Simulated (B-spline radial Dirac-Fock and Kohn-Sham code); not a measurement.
These are calculated numbers from a radial atomic solver; the model is relaxed Dirac-Fock hole states (ΔSCF) with Breit and QED corrections and a finite nucleus. Free atoms and ions in their tabulated ground configurations, energies from the vacuum level.

Q: Order these levels by binding energy, lowest first.
A. Ir⁴⁺ 4f7/2
B. Pb⁴⁺ 5d5/2
C. Hg³⁺ 4f7/2
D. Zn⁶⁺ 3d
E. Rh⁺ 4s
F. Os⁵⁺ 5p1/2

A: B (67.27 eV), E (104.6 eV), A (120.1 eV), F (129.9 eV), D (138.3 eV), C (141.5 eV).

Q: Order these levels by binding energy, lowest first.
A. Mn³⁺ 2p3/2
B. At⁷⁺ 4d3/2
C. La 3p1/2
D. Fr⁷⁺ 4p1/2
E. Re⁺ 4s
F. Md⁺ 4p3/2

A: B (628.5 eV), E (649.7 eV), A (695.5 eV), D (1102.4 eV), C (1221.6 eV), F (1439.9 eV).

Q: Order these levels by binding energy, lowest first.
A. Tb⁶⁺ 5p
B. Ti³⁺ 3s
C. Pt⁶⁺ 5s
D. Zr²⁺ 3d3/2
E. Th³⁺ 5d3/2
F. Cl⁺ 2p1/2

A: A (102.6 eV), B (109.9 eV), E (122.1 eV), C (202.6 eV), D (206.9 eV), F (224.5 eV).

Q: Order these levels by binding energy, lowest first.
A. Tl³⁺ 3d5/2
B. Bk 3d5/2
C. Re²⁺ 3d3/2
D. Fr 3s
E. Rf⁴⁺ 4p1/2
F. Pb²⁺ 3d3/2

A: C (1978.0 eV), E (2098.8 eV), A (2427.6 eV), F (2612.1 eV), B (4133.4 eV), D (4661.1 eV).
